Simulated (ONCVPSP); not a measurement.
## Th (Z = 90): one change to an ONCV potential, before and after

thorium (Th), optimised norm-conserving Vanderbilt (ONCV), made with ONCVPSP 4.0.1 (PBEsol, fully relativistic). Core [Xe] 4f14 5d10, reference 6s2 6p6 6d2 7s1.75 (charge +0.25). Waves: 6s+7s: rc 2.45 bohr, ncon 4, nbas 7, qcut 5.2 1/bohr, 2 projectors; 6p: rc 1.80 bohr, ncon 4, nbas 9, qcut 4.1 1/bohr, 3 projectors, debl 2.7 Ha; 6d: rc 3.75 bohr, ncon 4, nbas 9, qcut 3.4 1/bohr, 1 projector; f scattering state at 0.15 Ha: rc 3.85 bohr, ncon 3, nbas 8, qcut 3.3 1/bohr, 2 projectors, debl 3.9 Ha. Local part: polynomial inside 1.20 bohr (lpopt 3, dvloc0 6 Ha). Core correction: none.

Open shells are filled in proportion to 2j + 1.

In the f channel the program set the typed energies aside and used -0.178, 3.722 Ha (j = l + 1/2; the other j can differ).

Change: all radii scaled by about 1.06 (s 2.60, p 1.92, d 3.98, f 4.10 bohr); local potential polynomial inside 1.28 bohr (lpopt 3, dvloc0 6 Ha).

Cutoffs: the cutoffs (Ha) at which the residual kinetic energy of the hardest occupied pseudo-wave falls to 1 and 0.1 mHa per electron; they do not see the model core or the augmentation charge, which bear on the density cutoff. Errors are all-electron minus pseudo energies relative to the spin-unpolarised reference configuration.

**Question.** How do hardness, ghosts and transferability respond?

**Answer.** The potential gets softer (54 Ha and 83 Ha → 41 Ha and 73 Ha); the lowest positive-energy flag moves from s at 5.6 eV to s at 46.6 eV; of the 4 tests that both files solve, the error grows in 2 and shrinks in 0 by more than 15 % and 0.3 meV (median size 2.3 → 4.2 meV); neither file shows a bound ghost. A larger radius leaves more room for a smooth pseudo-wave, so fewer plane waves are needed.

```csv
quantity,base,changed
"cutoff, loose",54 Ha,41 Ha
"cutoff, tight",83 Ha,73 Ha
loose cutoff by channel,"s 9.3 Ha, p 54 Ha, d 4.2 Ha","s 8.6 Ha, p 41 Ha, d 4.0 Ha"
bound ghosts,none,none
GHOST(+) flags under 300 eV,"s at 5.6 eV, f7/2 at 118.6 eV, p3/2 at 187.1 eV, p1/2 at 282.3 eV","s at 46.6 eV, p3/2 at 219.2 eV"
"error for 6s2 6p6 6d2 7s2, meV [ΔE -1.26 eV]",0.0,-0.1
"error for 6s2 6p6 6d2 7s1, meV [ΔE 5.67 eV]",-0.5,-0.9
"error for 6s2 6p6 6d2 7s0, meV [ΔE 17.87 eV]",-4.1,-7.5
"error for 6s2 6p6 6d3 7s0, meV [ΔE 6.60 eV]",-7.8,-7.7
```

Cost: two timed runs behind this took 12 s of wall time each, on one thread (processor not recorded).
